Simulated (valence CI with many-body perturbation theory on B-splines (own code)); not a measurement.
# Rf⁸¹⁺: what the settings do

Computed by valence CI with perturbative core correlation (CI+MBPT): five valence electrons over a frozen Dirac-Fock core [Ar], radial functions for each j: 6 s, 6 p, 5 d, 5 f, 1 g, with the one-electron correlation potential Σ1, the two-electron term Σ2, the three-electron term Σ3, Breit, model QED; selected CI, second order for the rest, scaled by the run's own slope (own B-spline code, finite nucleus).

The last digits are not significant, and no measured levels were compared; by estimate large intervals hold to a few tenths of a per cent, small ones and those within an open d or f shell to about a per cent. The list stops below the first excitations out of the core. Only levels of the ground parity were solved; by the run's estimate the other parity begins above the list, which can be wrong where configurations are misplaced.

The reference run has the lowest level (3d3/2^4 3d5/2) J=5/2 and an ionisation energy of 11179.2 eV. Its largest variational space holds 9998 state functions.

Levels are named by their leading jj configuration (3d3/2^4 stands for four electrons in 3d with j = 3/2), which in mixed levels can hold well under half, so a name can repeat and another be missing. Letters in brackets count levels of one name in rising energy.

Changed runs:
A. highest l in the core sums 6 → 3
B. QED terms on → off
C. highest l with Σ1, explicit Σ2 and valence Breit (higher l get mean screening factors) 3 → 0
D. start configuration 3d5 → 3d6 (bad on purpose)

Excitation energies of the reference run in cm⁻¹, and shifts in cm⁻¹:

```
                      Level  Reference      A      B       C
(3d3/2^3 3d5/2^2) J=5/2 [a]    2691920   +538  -6468  -18519
   (3d3/2^3 3d5/2^2) J=11/2    2806540  +1040  -6467  +39609
(3d3/2^3 3d5/2^2) J=7/2 [a]    2814400   +545  -6460   +2871
    (3d3/2^3 3d5/2^2) J=3/2    2856000   +221  -6455  -19776
    (3d3/2^3 3d5/2^2) J=9/2    2898480   +690  -6470  +19155
(3d3/2^3 3d5/2^2) J=5/2 [b]    2962030   +225  -6471   +5090
(3d3/2^3 3d5/2^2) J=7/2 [b]    3009580   +412  -6463   +6904
    (3d3/2^3 3d5/2^2) J=1/2    3047210    -27  -6499  -10996
     Ionisation energy (eV)    11179.2   +0.8  +0.17    +4.5
```

Run D: It gave no result: the electrons of core and valence do not add up to the charge. The program said: "core and valence hold 24 electrons, the ion has 23".

Run times: 4 of the runs behind this took 10 to 20 s of wall time each, on one thread of Arm Neoverse V1. The hosts were shared, so the times are rough.
